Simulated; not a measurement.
Reactions of C$_{3}$H$_{9}$B (`CBCC`).

Calculated with an electronic-structure code (gas phase, PBE0-D4/def2-TZVP geometries, no zero-point term in ΔE). CCSD(T)/CBS adds triple-zeta CCSD(T) − MP2 to the extrapolated MP2 energy (def2 sets, frozen cores). This one scheme is used for every species, atoms too. Functionals use def2-TZVPP. Open shells (•) are unrestricted, without spin–orbit coupling. Spin–orbit coupling would lower the free atoms: a little for B, C. One conformer a species, not always the lowest.

```
                                                reaction  CCSD(T)/CBS(def2) (kJ/mol)
                       `CBCC` + `CNC` → `CBN(C)C` + `CC`                           ?
                      `CBCC` + `[OH]`• → `C[B]CC`• + H₂O                         -70
         `CBCC` + `O[BH][AlH2]` → `CC[BH][AlH2]` + `CBO`                         -12
                 `CBCC` + `O[SiH3]` → `CCBO[SiH3]` + CH₄                           ?
`CBCC` + `[OH][Al]([F])[F]` → `CC[O][Al]([F])[F]` + `BC`                          92
                 `CBCC` + `[SiH3]S` → `CCBS[SiH3]` + CH₄                           ?
                          `CBCC` → `[CH2]BC`• + `[CH3]`•                         363
                               `CBCC` → B• + 3 C• + 9 H•                        4963
                      `CBCC` → `CBC` + `[CH2]` (triplet)                         426
                                   `CBCC` → `BC` + `C=C`                         149
```

Question: Fill in the missing values. (Estimate.)

Answer: The calculation gave: `CBCC` + `CNC` → `CBN(C)C` + `CC`: -152.8 kJ/mol; `CBCC` + `O[SiH3]` → `CCBO[SiH3]` + CH₄: -140.9 kJ/mol; `CBCC` + `[SiH3]S` → `CCBS[SiH3]` + CH₄: -93.1 kJ/mol.

Largest T1 diagnostic: 0.014, for `O[BH][AlH2]`.

Wall-clock times of runs on species here (2 to 15 atoms): PBE0-D4/def2-TZVPP single point (23 runs), 0.2 to 6.5 s each on 2 to 4 threads; PBE0-D4/def2-TZVP vibrational analysis (23 runs), 0.8 s to 4.9 min each on 2 to 4 threads, plus one NVIDIA H100 GPU for one of the runs. They ran on various AMD EPYC and Arm Neoverse processors (where recorded). Some hosts and some GPUs were shared, and the program was a development build.
